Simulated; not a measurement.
Input for Al2(mu-F)2(Cl)4 (Al2Cl4F2), SMILES [F][Al]([Cl])[Cl].[F][Al]([Cl])[Cl] (of the two monomers; the molecule is their bridged dimer), neutral, multiplicity 1, PBE/def2-SVPD. Coordinates come from a B3LYP-D3(BJ)/def2-SVP optimisation. The isomer is the one that the SMILES or the coordinates give; other isomers of the formula were not compared.

Input:
```yaml
crystal:
  periodic: [false, false, false]
  atoms:
    - {symbol: Al, position_ang: [-0.00000000, 0.00000000, 1.40504190]}
    - {symbol: Al, position_ang: [0.00000000, -0.00000000, -1.40504190]}
    - {symbol: F, position_ang: [1.17231308, 0.00000000, 0.00000000]}
    - {symbol: Cl, position_ang: [0.00000000, 1.84463828, 2.36691828]}
    - {symbol: Cl, position_ang: [0.00000000, -1.84463826, 2.36691830]}
    - {symbol: F, position_ang: [-1.17231308, -0.00000000, -0.00000000]}
    - {symbol: Cl, position_ang: [-0.00000000, 1.84463826, -2.36691830]}
    - {symbol: Cl, position_ang: [-0.00000000, -1.84463828, -2.36691828]}
basis:
  gaussian:
    orbitals: def2-SVPD
hamiltonian:
  xc: {name: PBE}
```

Output:

```
WARN dft: RAYON_NUM_THREADS=2 ignored (pool sized by the plan → 2); use --threads N
Functional definition: PBE
integrals: 0.25 GiB planned
1932 factors; their error is unknown
mean field: 1.15 GiB planned
mean field evaluation 1: about -68671.2336 eV, gradient 5.1e1 eV
mean field evaluation 2: about -68663.2220 eV, gradient 8.9e1 eV
mean field evaluation 4: about -68675.7632 eV, gradient 2.0e0 eV
mean field evaluation 8: about -68675.7697 eV, gradient 2.3e-2 eV
mean field -68675.67171179 eV, -2523.7843853660 hartree, gradient 8.1e-5 eV, S^2 0.000000; 0 other end points of the search recorded, 0 dependent functions left out
reference -68675.67177137 eV, -2523.7843875556 hartree; 56, 56 occupied and 146, 146 virtual orbitals, 1932 factors
Total energy: -68675.67177137 eV, -2523.7843875556 hartree
```

The calculation finished and met its thresholds.
